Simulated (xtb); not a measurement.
F4Ti, charge -1, doublet, at a GFN2-xTB geometry (such geometries of metal compounds can be far from the true shape) (the multiplicity is a formal guess).

Input for xtb:
```
$ xtb mol.xyz --gfn 2 --chrg -1 --uhf 1 --vomega --json

# file mol.xyz
5

Ti    -0.00000000    -0.00000000    -0.00000000
F      1.24118707     0.52094629    -1.19108730
F      1.05052930    -0.83865025     1.19317781
F     -1.25479205    -0.63428937    -1.11972909
F     -1.03692432     0.95199333     1.11763858
```

Q: Estimate the vertical electron affinity (with the method's empirical shift) that GFN2-xTB run with xtb 6.7.1 returns for this input.

A: -6.25 eV

Q: What is the computed vertical ionisation energy (with the method's empirical shift) (GFN2-xTB)?

A: 1.58 eV
